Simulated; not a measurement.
`F[SiH2][CH2][GeH3]` + `NC1O[SiH2]1` → `N[SiH2][CH2][GeH3]` + `FC1O[SiH2]1`  (redistribution)

Computed with an electronic-structure code on PBE0-D4/def2-TZVP structures; ΔE is electronic, products minus reactants. CCSD(T)/CBS is the MP2 limit (def2-TZVPP, def2-QZVPP) plus CCSD(T) − MP2 in def2-TZVPP, frozen cores. For Ge outer-core shells are correlated without core-valence functions, which leaves a few kJ/mol of doubt a bond. Scalar relativity is left out up to krypton. Each species was taken in one conformer, which may not be the lowest.

| species | SCS-MP2/def2-TZVPP energy (Eh) |
| --- | --- |
| `F[SiH2][CH2][GeH3]` | -2506.63379 |
| `NC1O[SiH2]1` | -459.81016 |
| `N[SiH2][CH2][GeH3]` | -2462.72607 |
| `FC1O[SiH2]1` | -503.67301 |

(1) Work out ΔE.

Largest T1 diagnostic among the species: 0.015.

Results:

(1) ΔE = (-2462.72607) + (-503.67301) − (-2506.63379) − (-459.81016) = 0.04487 Eh = +117.8 kJ/mol. CCSD(T)/CBS gives +115.2 kJ/mol.

Wall times of runs on species here: PBE0-D4/def2-TZVP vibrational analysis (3 runs), 78 s to 2.2 min each. They ran on 2 to 4 threads of Arm Neoverse V1 (where recorded). Some shared hosts; development build.
